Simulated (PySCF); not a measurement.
Input of a run (PBE0-D3(BJ)/def2-SVP geometry optimisation, gas phase (PySCF 2.14.0)), started from GFN2-xTB:
```
{"job": {"xc": "PBE0", "basis": "def2-SVP", "d3": "d3bj", "grid": 1, "kind": "geom"}, "charge": 0, "multiplicity": 1}
C     -1.474620    -2.462987     0.333509
O     -1.419769    -1.050820     0.220849
Ga    -0.011619    -0.002337     0.018956
O     -0.210555     1.746861    -0.120931
C     -1.389720     2.532513    -0.142929
O      1.609358    -0.703733    -0.037667
C      2.862755    -0.063276    -0.206512
H     -0.482954    -2.912505     0.419965
H     -2.055021    -2.708159     1.226838
H     -1.972977    -2.869673    -0.550083
H     -1.450449     3.041549    -1.108071
H     -2.291850     1.934490     0.000570
H     -1.323902     3.273286     0.657859
H      3.502086    -0.333989     0.637681
H      3.314632    -0.418570    -1.136143
H      2.771814     1.024165    -0.248112
```

Output (energies in Eh, forces in Eh/bohr):
```
step   0  E = -2269.15830849  max force = 0.023374
step   1  E = -2269.16108097  max force = 0.006068
step   2  E = -2269.16125303  max force = 0.001294
step   3  E = -2269.16128897  max force = 0.000735
step   4  E = -2269.16129769  max force = 0.000765
step   5  E = -2269.16129977  max force = 0.000385
optimisation converged
```

Summarise the run.

The energy falls by 0.081 eV over 6 energy and gradient evaluations, the largest force component goes from 0.0234 to 3.8e-04 Eh/bohr, and the atoms move by 0.079 Å rms after alignment. Among the bonds, C1–O2, O4–C5 and O6–C7 change most and about equally (-0.015 to -0.014 Å). Bonds longer at the end by more than 0.005 Å: 9 of 15; shorter: 3. Among the angles that change most is Ga3–O4–C5, from 130.1° to 124.1°. The energy never rose by more than 1e-6 Eh on the way. The first step brought 93 % of the lowering.

What are the final bond lengths?

C1–O2 1.402 Å, O2–Ga3 1.768 Å, Ga3–O4 1.768 Å, O4–C5 1.403 Å, Ga3–O6 1.768 Å, O6–C7 1.403 Å, C1–H8 1.105 Å, C1–H9 1.104 Å, C1–H10 1.105 Å, C5–H11 1.105 Å, C5–H12 1.105 Å, C5–H13 1.104 Å, C7–H14 1.104 Å, C7–H15 1.105 Å, C7–H16 1.105 Å. Numbering counts from 1 in the input's order; the species is `C[O][Ga]([O]C)[O]C`.

The run used 161 basis functions and 38 SCF cycles in all. Hardware: Arm Neoverse V1, one thread, shared host. Cost: 75 s of wall time.

Whether it is a minimum is left open (no frequencies). The numbers are those of one conformer.

Shape of the structure used: `[CH3:1][O:2][Ga:3]([O:4][CH3:5])[O:6][CH3:7]`: C1–O2–Ga3–O4 180°, O2–Ga3–O4–C5 0°, O2–Ga3–O6–C7 179°.
